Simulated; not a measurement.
The numbers below are computed, except where a source is named.
Q: The mean radii <r> (bohr) of the occupied orbitals of an atom or ion are listed with their occupations. Code: a radial shooting solver on a logarithmic mesh with Libxc functionals. Model: Dirac Kohn-Sham, PBE, spin-unpolarised, spherical densities, point nucleus.

| orbital | occ. | <r> |
|---|---|---|
| 1s1/2 | 2 | 0.01386 |
| 2s1/2 | 2 | 0.05744 |
| 2p1/2 | 2 | 0.04660 |
| 2p3/2 | 4 | 0.05670 |
| 3s1/2 | 2 | 0.1495 |
| 3p1/2 | 2 | 0.1406 |
| 3p3/2 | 4 | 0.1588 |
| 3d3/2 | 4 | 0.1370 |
| 3d5/2 | 6 | 0.1424 |
| 4s1/2 | 2 | 0.3256 |
| 4p1/2 | 2 | 0.3242 |
| 4p3/2 | 4 | 0.3605 |
| 4d3/2 | 4 | 0.3578 |
| 4d5/2 | 6 | 0.3688 |
| 4f5/2 | 6 | 0.3596 |
| 4f7/2 | 8 | 0.3650 |
| 5s1/2 | 2 | 0.6817 |
| 5p1/2 | 2 | 0.7103 |
| 5p3/2 | 4 | 0.7883 |
| 5d3/2 | 4 | 0.8843 |
| 5d5/2 | 6 | 0.9115 |
| 6s1/2 | 2 | 1.468 |
| 6p1/2 | 2 | 1.617 |
| 6p3/2 | 4 | 1.809 |
| 6d3/2 | 0.4 | 2.406 |
| 6d5/2 | 0.6 | 2.488 |
| 7p1/2 | 0.666667 | 3.783 |
| 7p3/2 | 1.33333 | 4.151 |

Name the element and its charge. Open shells, if any, are shared by 2j + 1.

A: Z = 91, protactinium, charge +2: Pa2+ in [Rn] 6d1 7p2. The 1s radius gives Z: for a bare nucleus <r> = (2 gamma + 1)/(2Z) with gamma = sqrt(1 - (Z/c)^2), 0.01371 bohr for Z = 91, and screening makes it slightly larger (0.01386 here). The occupations add up to 89, and the charge is Z minus that.

Cost: the run behind this took 0.24 s of wall time on one thread (processor not recorded).
